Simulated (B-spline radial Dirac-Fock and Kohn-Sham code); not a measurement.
# Scattering functions of Np⁵⁺

System: neptunium as Np⁵⁺, [Rn] 5f1 6d1 (an excited configuration).

Input of the calculation (task.json; shells as n, l, electrons):

```json
{"items": [{
  "Z": 93,
  "q": 5,
  "cfg": [[1, 0, 2], [2, 0, 2], [2, 1, 6], [3, 0, 2], [3, 1, 6], [3, 2, 10], [4, 0, 2], [4, 1, 6], [4, 2, 10], [4, 3, 14], [5, 0, 2], [5, 1, 6], [5, 2, 10], [5, 3, 1], [6, 0, 2], [6, 1, 6], [6, 2, 1]],
  "A": 237,
  "rrms": 5.7436,
  "do": ["scatter"],
  "s": [0.0, 0.05, 0.06, 0.08, 0.1, 0.13, 0.16, 0.2, 0.26, 0.33, 0.41, 0.52, 0.67, 0.85, 1.07, 1.36, 1.73, 2.2, 2.79, 3.54, 4.49, 5.71, 7.24],
  "pz": [0, 0.1, 0.2, 0.3, 0.4, 0.5, 0.6, 0.8, 1.0, 1.2, 1.4, 1.6, 1.8, 2.0, 2.5, 3.0, 4.0, 5.0, 7.0, 10.0, 15.0, 20.0, 30.0, 40.0, 60.0, 100.0],
  "hv_scatter": [2000, 5000, 8047.8, 17479.3, 30000, 100000, 200000, 500000]
}]}
```

Run with: `python xray_run.py task.json out`

Level of theory: Dirac-Fock densities; a radial B-spline solver. f₀ is the Fourier transform of the spherical electron density, S the Waller-Hartree incoherent function, and s = sin θ/λ. The electron scattering factor follows from the Mott-Bethe formula f_e = 0.023934 Å⁻¹·(Z − f₀)/s².

```
s (Å⁻¹)      f₀       S  f_e (Å)
      0  88.000   0.000        –
   0.05  87.165   0.826   55.866
   0.06  86.806   1.169   41.181
   0.08  85.916   1.995   26.493
    0.1  84.819   2.964   19.581
   0.13  82.852   4.586   14.372
   0.16  80.599   6.296   11.594
    0.2  77.338   8.581    9.372
   0.26  72.327  11.903    7.319
   0.33  66.836  15.581    5.750
   0.41  61.338  19.390    4.508
   0.52  54.969  23.836    3.366
   0.67  47.747  29.145    2.413
   0.85  40.679  34.931    1.733
   1.07  34.009  40.944    1.233
   1.36  27.403  47.004    0.849
   1.73  21.188  52.844    0.574
    2.2  16.323  58.995    0.379
   2.79  13.242  65.248    0.245
   3.54  10.541  70.756    0.157
   4.49   7.623  75.092    0.101
   5.71   5.500  78.675    0.064
   7.24   4.396  81.542    0.040
```

f₀ starts at the number of electrons, 88, and has fallen to half at s ≈ 0.77 Å⁻¹. The sum of ⟨r²⟩ over the electrons is 46.11 bohr². For an ion f_e diverges as s goes to zero, because of the net charge.
